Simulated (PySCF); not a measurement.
A mixed set of molecules. Method used: PySCF 2.14.0, density-fitted response routines, TDDFT CAM-B3LYP/def2-SVPD, vertical, gas phase, core orbitals frozen in the response. Geometries: PBE0-D3(BJ)/def2-SVP; one conformer of each isolated species. Triplets are in the Tamm–Dancoff approximation. Relativistic effects are left out although some hold elements past zinc.

Problem. Rank by computed lowest singlet excitation energy, highest first.
A. `[AlH2][Cl]`
B. `[C]([GeH3])(C)=C`
C. `[Li][SH]`
D. `[O+]#[C-]->[Ga]([Cl])([Cl])[Cl]`
E. `NC1=CC(Cl)=CC=C1`
F. `CC#[C][AlH][C](C)(C)C`
G. `[SiH3][SiH2]C1CCC1`

Solution. G (7.06 eV), B (6.84 eV), D (6.17 eV), A (5.52 eV), E (4.82 eV), F (4.41 eV), C (3.35 eV).

```tsv
SMILES	S1 (eV)	f (S1)	T1 (eV)	HOMO (eV)	first f ≥ 0.01 (nm)	gap (eV)	S1 mainly
[SiH3][SiH2]C1CCC1	7.06	0.039	6.29	-8.96	176	10.10	H→L (69%)
C=[C](C)[GeH3]	6.84	0.002	4.24	-8.83	174	9.79	H-1→L+1 (95%)
[O+]#[C-]->[Ga]([Cl])([Cl])[Cl]	6.17	0.005	5.82	-10.54	190	8.91	H→L (93%)
[AlH2][Cl]	5.52	0.000	5.10	-9.99	175	9.23	H→L (97%)
Nc1cccc(Cl)c1	4.82	0.044	3.82	-7.41	257	8.00	H→L (85%)
CC#[C][AlH][C](C)(C)C	4.41	0.000	4.16	-8.13	227	7.76	H→L (94%)
[Li][SH]	3.35	0.031	3.30	-6.99	370	5.99	H→L (96%)
```

H and L stand for HOMO and LUMO.

- `[SiH3][SiH2]C1CCC1`: Löwdin shares by element: HOMO silicon 44%, carbon 27% or more (atoms not listed hold the other 29%); LUMO silicon 38%, hydrogen 6% or more, carbon 6% or more (atoms not listed hold the other 50%).
- `C=[C](C)[GeH3]`: Löwdin shares by element: HOMO carbon 78%, germanium 6% (atoms not listed hold the other 16%); LUMO germanium 44%, carbon 16% or more, hydrogen 7% or more (atoms not listed hold the other 32%).
- `[O+]#[C-]->[Ga]([Cl])([Cl])[Cl]`: Löwdin shares by element: HOMO chlorine 100%; LUMO (one of a set within 0.03 eV) carbon 53%, oxygen 34%, gallium 5%.
- `[AlH2][Cl]`: Löwdin shares by element: HOMO chlorine 37%, hydrogen 37%, aluminium 26%; LUMO aluminium 63%, hydrogen 21%, chlorine 16%.
- `Nc1cccc(Cl)c1`: Löwdin shares by element: HOMO carbon 45% or more, nitrogen 24% (atoms not listed hold the other 31%); LUMO carbon 70% or more (atoms not listed hold the other 30%).
- `CC#[C][AlH][C](C)(C)C`: Löwdin shares by element: HOMO carbon 39% or more, aluminium 16%, hydrogen 7% or more (atoms not listed hold the other 38%); LUMO aluminium 46%, carbon 23% or more, hydrogen 9% or more (atoms not listed hold the other 22%).
- `[Li][SH]`: Löwdin shares by element: HOMO sulfur 86%, hydrogen 9%, lithium 6%; LUMO lithium 90%, sulfur 10%.

Run times: 7 timed runs behind this (TDDFT CAM-B3LYP/def2-SVPD; inputs of 3 to 21 atoms) took 3 s to 6.8 min of wall time each (median 2.3 min), on one thread of various Intel Xeon processors (where recorded). Some hosts were shared with other jobs.
